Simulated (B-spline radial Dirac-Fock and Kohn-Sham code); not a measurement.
# Photoelectron lines of Db⁵⁺ at 1970 eV

System: Db⁵⁺, [Rn] 5f14 (predicted ground configuration).

Model: independent-particle photoionisation in a Dirac-Hartree-Slater potential with a Latter tail, all multipoles, thresholds from Dirac-Fock ΔSCF. Program: a radial atomic solver. The asymmetry parameter β is from the dipole term alone. Kinetic energies are from the vacuum level.

```csv
subshell,electrons,binding (eV),kinetic (eV),σ (kb),β
4p3/2,4,1695.7,274.3,93.0,0.24
4d3/2,4,1352.3,617.7,134,0.30
4d5/2,6,1266.1,703.9,208,0.79
4f5/2,6,813.2,1156.8,286,0.86
4f7/2,8,789.2,1180.8,361,0.90
5s,2,635.6,1334.4,8.09,1.11
5p1/2,2,540.2,1429.8,6.32,1.03
5p3/2,4,407.2,1562.8,30.0,1.10
5d3/2,4,266.8,1703.2,33.6,0.94
5d5/2,6,247.1,1722.9,49.3,1.29
5f5/2,6,85.75,1884.3,34.0,1.09
5f7/2,8,82.49,1887.5,42.3,1.11
6s,2,148.7,1821.3,1.97,1.21
6p1/2,2,115.3,1854.7,1.41,1.22
6p3/2,4,89.94,1880.1,5.43,1.19
```

Branching ratios of the spin-orbit partners (statistical value in brackets): 4d 1.55 (1.50), 4f 1.26 (1.33), 5p 4.74 (2.00), 5d 1.47 (1.50), 5f 1.24 (1.33), 6p 3.84 (2.00).

Values without a named source are computed, but for edge energies of neutral atoms, which are taken from tables.
